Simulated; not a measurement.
Values are calculated unless marked as measured or tabulated.
The germanium ion Ge+, 31 electrons, occupied as [Ar] 3d10 4s2 4d1 (not the ground configuration).

Code: a radial shooting solver on a logarithmic mesh with Libxc functionals. Model: scalar-relativistic Kohn-Sham, PBE, spin-polarised, spherical densities, point nucleus; open shells are filled with parallel spins first.

Energy parts (hartree):
part                       energy
total                 -2098.24372
kinetic                2136.29320
electron-nucleus      -5042.50791
Hartree                 887.11669
exchange-correlation    -79.14570

Orbitals (lengths in bohr, moments of r in powers of bohr; <r^-3> diverges for s and p1/2; r(max) is where P^2 peaks):
orbital,occ.,eigenvalue (hartree),<r^-3>,r(max)
1s up,1,-403.3129,-,0.03073
1s down,1,-403.3129,-,0.03073
2s up,1,-50.89975,-,0.1760
2s down,1,-50.89928,-,0.1760
2p up,3,-44.54018,994.6,0.1412
2p down,3,-44.53984,994.6,0.1412
3s up,1,-6.67897,-,0.5424
3s down,1,-6.67850,-,0.5424
3p up,3,-4.73606,134.5,0.5432
3p down,3,-4.73560,134.5,0.5432
3d up,5,-1.56202,14.21,0.5037
3d down,5,-1.56126,14.22,0.5037
4s up,1,-0.84689,-,1.685
4s down,1,-0.83508,-,1.676
4p up,0,-0.51440,8.677,2.021
4p down,0,-0.49708,9.028,1.998
4d up,1,-0.17407,0.3054,3.851
5s up,0,-0.22804,-,4.714

The highest occupied level is 4d up at -4.737 eV. The configuration is held as typed, so some empty levels lie below it. Summed over all electrons, <r^2> = 44.52 bohr^2, which gives a Langevin (diamagnetic) susceptibility term of -35.3 x 10^-6 cm^3/mol.

The run behind this took 0.33 s of wall time on one thread (processor not recorded).
